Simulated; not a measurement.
All-electron atom: Bh22+ in [Xe] 4f14 5d(3/2: 4, 5/2: 5) 5f(5/2: 6, 7/2: 0) 6s2 (not the ground configuration).

All-electron calculation, Dirac Kohn-Sham, PBE, spin-unpolarised, spherical densities, finite nucleus; Fermi nuclear charge, rms radius 5.97 fm (estimated from 0.836 A^(1/3) + 0.57 fm). Program: a radial shooting solver on a logarithmic mesh with Libxc functionals.

Energy parts (hartree):
part                        energy
total                  -41613.7169
kinetic                 56686.7279
electron-nucleus      -111061.8141
Hartree                 13379.7230
exchange-correlation     -618.3537

Orbitals (lengths in bohr, moments of r in powers of bohr):
orbital  occ.  eigenvalue (hartree)  <1/r>       <r^4>  small-component weight
1s1/2       2             -6239.343  166.1   8.338e-08                1.83e-01
2s1/2       2             -1255.614  43.79  0.00001033                4.47e-02
2p1/2       2             -1221.066  44.12   5.528e-06                4.52e-02
2p3/2       4             -912.7209  27.22  0.00001446                3.52e-02
3s1/2       2             -346.1550  15.54   0.0003690                1.56e-02
3p1/2       2             -329.5502  15.52   0.0003012                1.57e-02
3p3/2       4             -255.7512  11.02   0.0006023                1.27e-02
3d3/2       4             -229.7273  10.92   0.0003661                1.26e-02
3d5/2       6             -216.4043  10.19   0.0004391                1.20e-02
4s1/2       2             -109.8263  6.651    0.006971                6.03e-03
4p1/2       2             -101.8504  6.563    0.006786                5.95e-03
4p3/2       4             -81.12781  5.030     0.01234                4.82e-03
4d3/2       4             -68.65721  4.863     0.01187                4.59e-03
4d5/2       6             -65.14249  4.602     0.01378                4.35e-03
4f5/2       6             -48.76864  4.384     0.01163                4.00e-03
4f7/2       8             -47.74981  4.287     0.01245                3.90e-03
5s1/2       2             -40.74034  3.101     0.09943                2.27e-03
5p1/2       2             -37.23758  3.004      0.1089                2.18e-03
5p3/2       4             -31.24393  2.431      0.1873                1.77e-03
5d3/2       4             -26.01438  2.257      0.2357                1.57e-03
5d5/2       5             -25.07802  2.160      0.2681                1.49e-03
5f5/2       6             -18.76744  1.892      0.4116                1.19e-03
5f7/2       0             -18.54333  1.860      0.4336                1.16e-03
6s1/2       2             -19.49895  1.592       1.081                9.07e-04

The highest occupied level is 5f5/2 at -510.69 eV. Summed over all electrons, <r^2> = 14.40 bohr^2, which gives a Langevin (diamagnetic) susceptibility term of -11.4 x 10^-6 cm^3/mol. The density falls to 0.001 e/bohr^3 at r = 1.80 bohr. The electron density at the nucleus is 2.245e+07 e/bohr^3.

Time and hardware: the run behind this took 0.15 s on one thread (processor not recorded).
